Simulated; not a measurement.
`FB(F)OC(F)(F)F` + `C=[N][SnH3]` → `C=NB(F)F` + `FC(F)(F)[O][SnH3]` at 500 K and 1 bar (redistribution).

Calculated with an electronic-structure code (gas phase, PBE0-D4/def2-TZVP geometries, no zero-point term in ΔE). CCSD(T)/CBS adds triple-zeta CCSD(T) − MP2 to the extrapolated MP2 energy (def2 sets, frozen cores). def2 core potentials past Kr. For Sn outer-core shells are correlated without core-valence functions, which leaves a few kJ/mol of doubt a bond. Each species was taken in one conformer, which may not be the lowest.

```
            species  CCSD(T)/CBS energy (Eh)  H − E (kJ/mol)  S (J/(mol·K))
   `FB(F)OC(F)(F)F`               -637.16286           123.9          419.4
      `C=[N][SnH3]`               -309.73027           166.8          358.6
         `C=NB(F)F`               -318.45710           140.6          349.2
`FC(F)(F)[O][SnH3]`               -628.44046           151.2          444.0
```

H − E and S are ideal-gas, rigid-rotor, harmonic terms from PBE0-D4/def2-TZVP, for one conformer and one mirror image of each species. 1 Eh = 2625.50 kJ/mol, R = 8.31446 J/(mol·K).

Q: By hand: ΔE, ΔH, ΔS and ΔG.

A: ΔE = (-318.45710) + (-628.44046) − (-637.16286) − (-309.73027) = -0.00443 Eh = -11.6 kJ/mol. Δ(H − E) = 140.6 + 151.2 − 123.9 − 166.8 = 1.1, so ΔH = -10.5 kJ/mol. ΔS = 349.2 + 444.0 − 419.4 − 358.6 = 15.2 J/(mol·K). ΔG = -10.5 − 500 × (15.2)/1000 = -18.1 kJ/mol.

Q: By hand: the equilibrium constant, and the temperature at which ΔG would vanish if ΔH and ΔS stayed fixed.

A: log₁₀ K = −ΔG/(RT ln 10) = 1.9. ΔH and −TΔS have one sign here, so there is no such temperature.

TΔS isn't small against ΔH here. A doubt of 5 kJ/mol in ΔE shifts log₁₀ K by 0.5 here. Other conformers and mirror images would add mixing entropy, several J/(mol·K) or more a flexible species. Modes under 60 cm⁻¹, often nearly free rotors, make the harmonic entropy too high. These are equilibria of isolated gas molecules and say nothing of rates. Largest T1 diagnostic: 0.014 (customary marks: 0.02 for closed shells, 0.045 for open ones).

Wall times of runs on species here (7 to 9 atoms): PBE0-D4/def2-TZVP relaxation (4 runs), 28 to 47 s each; PBE0-D4/def2-TZVP vibrational analysis (4 runs), 74 s to 2.8 min each. They ran on 2 to 4 threads of Arm Neoverse V1 or Arm Neoverse V2. The hosts were shared, and the program was a development build.
